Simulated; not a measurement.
Species: At IV. Configuration: [Hg] 6p1 7d1 (not the ground configuration).

Method: scalar-relativistic Kohn-Sham, BLYP, spin-unpolarised, spherical densities, finite nucleus; Fermi nuclear charge, rms radius 5.5391 fm; computed with a radial shooting solver on a logarithmic mesh with Libxc functionals.

Energy parts (hartree):
| part | energy |
|---|---|
| total | -22858.0740 |
| kinetic | 26096.4757 |
| electron-nucleus | -57148.5982 |
| Hartree | 8604.9843 |
| exchange-correlation | -410.9358 |

Orbitals (lengths in bohr, moments of r in powers of bohr; r(max) is where P^2 peaks; r(90%) holds 90 % of the orbital's charge):
| orbital | occ. | eigenvalue (hartree) | <r^2> | r(90%) | <1/r> | r(max) |
|---|---|---|---|---|---|---|
| 1s | 2 | -3524.376 | 0.0003253 | 0.0281 | 107.2 | 0.009303 |
| 2s | 2 | -640.1229 | 0.004910 | 0.100 | 25.21 | 0.05433 |
| 2p | 6 | -544.8892 | 0.004236 | 0.0961 | 21.86 | 0.04555 |
| 3s | 2 | -157.2085 | 0.03151 | 0.243 | 9.337 | 0.1533 |
| 3p | 6 | -130.1762 | 0.03293 | 0.252 | 8.373 | 0.1542 |
| 3d | 10 | -103.7968 | 0.02731 | 0.237 | 7.834 | 0.1257 |
| 4s | 2 | -38.05160 | 0.1489 | 0.520 | 4.040 | 0.3434 |
| 4p | 6 | -29.19428 | 0.1713 | 0.562 | 3.612 | 0.3636 |
| 4d | 10 | -19.31338 | 0.1903 | 0.603 | 3.255 | 0.3684 |
| 4f | 14 | -8.50291 | 0.2070 | 0.657 | 2.883 | 0.3274 |
| 5s | 2 | -8.19593 | 0.6948 | 1.12 | 1.743 | 0.7357 |
| 5p | 6 | -5.63603 | 0.8978 | 1.28 | 1.501 | 0.8190 |
| 5d | 10 | -2.78540 | 1.408 | 1.64 | 1.181 | 0.9630 |
| 6s | 2 | -1.93656 | 3.679 | 2.58 | 0.7114 | 1.662 |
| 6p | 1 | -1.36185 | 5.327 | 3.11 | 0.5827 | 1.985 |
| 7d | 1 | -0.40337 | 40.42 | 8.33 | 0.2122 | 5.928 |

The highest occupied level is 7d at -10.976 eV. The electron density at the nucleus is 3.809e+06 e/bohr^3 (large components only). Summed over all electrons, <r^2> = 80.66 bohr^2, which gives a Langevin (diamagnetic) susceptibility term of -63.9 x 10^-6 cm^3/mol. The density falls to 0.001 e/bohr^3 at r = 3.49 bohr.

Cost: the run behind this took 0.3 s of wall time on one thread (processor not recorded).
